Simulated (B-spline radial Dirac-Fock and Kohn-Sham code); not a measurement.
**Radiative decay of the L2 hole in Ra²⁺**

System: the Ra²⁺ ion, [Xe] 4f14 5d10 6s2 6p6, inside a Watson sphere of charge -2 and radius 2.2 Å (a model of the Madelung potential; inside it an electron's potential energy is raised by 13.1 eV).

Calculated with an atomic code on a B-spline grid, using independent-particle rates on relativistic LDA orbitals of the hole state (multipoles up to L = 3, Coulomb Auger matrix elements, transition energies from Dirac-Fock).

```
 line  multipole  energy (eV)  width (meV)  share (%)
   Lη         E1      13654.5         70.4       2.08
L2-M3         E2      14692.2         3.33     0.0983
  Lβ1         E1      15233.5         2610       77.3
  Lγ5         E1      17268.6         18.9      0.558
L2-N3         E2      17599.0        0.972     0.0287
  Lγ1         E1      17842.5          565       16.7
L2-N6         E2      18196.9         3.11     0.0919
L2-O1         E1      18226.7         4.64      0.137
  Lγ6         E1      18411.6         99.5       2.94
L2-P1         E1      18450.0        0.914     0.0270
```

The listed lines hold 100.0 % of the radiative rate. The radiative width is 3.38 eV in the length form and 3.46 eV in the velocity form; the two differ because the transition energies are not eigenvalue differences of the potential that gave the orbitals.
